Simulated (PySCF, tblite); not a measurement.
Isomers of C2H12SSi3. Level: GFN2-xTB in tblite, geometry and Hessian alike; calculated harmonic values, unscaled, isolated species. This tight-binding method is rough: wavenumbers can miss measured ones by several per cent, in bad cases by 10 to 20. Modes of hydrogen on silicon can be 10 to 20 % off. One conformer each.

Electronic energies: PBE0/pcSseg-1 single points on the GFN2-xTB geometries (PySCF, gas phase).

```tsv
SMILES	electronic energy, lowest = 0 (kcal/mol)
[SiH3]SCC([SiH3])[SiH3]	40.7
[SiH3]CC[SiH2]S[SiH3]	14.4
C[SiH2]C[SiH2]S[SiH3]	0.0
```

Q: How do GFN2-xTB zero-point energies change the relative energies?

A: 
```json
{"SMILES": "C[SiH2]C[SiH2]S[SiH3]", "ZPE (kcal/mol)": "77.1", "of it from modes above 1550 cm⁻¹": "44.3", "electronic (kcal/mol)": "0.0", "with ZPE, lowest = 0 (kcal/mol)": "0.0", "lowest mode (cm⁻¹)": "15", "rings": "0"}
{"SMILES": "[SiH3]CC[SiH2]S[SiH3]", "ZPE (kcal/mol)": "76.5", "of it from modes above 1550 cm⁻¹": "43.2", "electronic (kcal/mol)": "14.4", "with ZPE, lowest = 0 (kcal/mol)": "13.7", "lowest mode (cm⁻¹)": "27", "rings": "0"}
{"SMILES": "[SiH3]SCC([SiH3])[SiH3]", "ZPE (kcal/mol)": "74.5", "of it from modes above 1550 cm⁻¹": "42.0", "electronic (kcal/mol)": "40.7", "with ZPE, lowest = 0 (kcal/mol)": "38.2", "lowest mode (cm⁻¹)": "42", "rings": "0"}
```

The zero-point energies span 2.6 kcal/mol, from `[SiH3]SCC([SiH3])[SiH3]` to `C[SiH2]C[SiH2]S[SiH3]`. The order is unchanged.

Q: And how do the electronic energies of GFN2-xTB itself compare?

A: `C[SiH2]C[SiH2]S[SiH3]` 2.3; `[SiH3]CC[SiH2]S[SiH3]` 0.0; `[SiH3]SCC([SiH3])[SiH3]` 18.1 kcal/mol, lowest = 0. Against the energies above, taken from the same isomer `C[SiH2]C[SiH2]S[SiH3]`, the largest difference is 24.9 kcal/mol.

Wall times with 18 atoms in the input: PBE0/pcSseg-1 NMR shielding in PySCF (3 runs), 24 to 56 s each. They ran on one thread of various Arm Neoverse and Intel Xeon processors. The hosts were shared, so the times are rough.
